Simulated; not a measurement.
`[AlH2][O][SiH2][AlH2]` + `NC(N)=S` → `N[SiH2][AlH2]` + `NC(=S)[O][AlH2]`  (formal exchange of groups at the Si–O bond)

Gas-phase electronic energies from the program, PBE0-D4/def2-TZVP geometries. CCSD(T)/CBS adds triple-zeta CCSD(T) − MP2 to the extrapolated MP2 energy (def2 sets, frozen cores). Functionals use def2-TZVPP. One conformer a species, not always the lowest.

```
             level  ΔE (kJ/mol)
            PBE-D4         88.6
               PBE         89.5
            r2SCAN         95.7
    MP2/def2-TZVPP         98.4
   CCSD/def2-TZVPP         98.0
CCSD(T)/def2-TZVPP         95.2
    MP2/def2-QZVPP         99.0
      HF/CBS(def2)        108.7
```

(1) What does CCSD(T)/CBS give? (Estimate.)

Largest T1 diagnostic among the species: 0.017.

## Answers

(1) The program gave: +96.1 kJ/mol. The listed levels differ from it by -7.5, -6.6, -0.4, 2.3, 1.9, -0.9, 2.9, 12.6 kJ/mol.

In def2-TZVPP, CCSD(T) changes the Hartree–Fock value by −13.1 kJ/mol (the triples alone add −2.8 kJ/mol) and MP2 changes it by −9.9 kJ/mol. From PBE to PBE0 (25 % exact exchange), in def2-TZVPP and without D4, ΔE moves by +4.6 kJ/mol.

CCSD(T)/CBS has its own doubt, a few kJ/mol and more with outer-core shells, so smaller differences from it don't rank the levels.

Wall times of runs on species here (8 to 10 atoms): PBE-D4/def2-TZVPP single point (4 runs), 1.8 to 3.6 s each on 2 to 4 threads; PBE0-D4/def2-TZVP vibrational analysis (3 runs), 69 s to 2.8 min each on 2 threads. They ran on various AMD EPYC and Arm Neoverse processors. The hosts were shared with other jobs. The program was a development build.
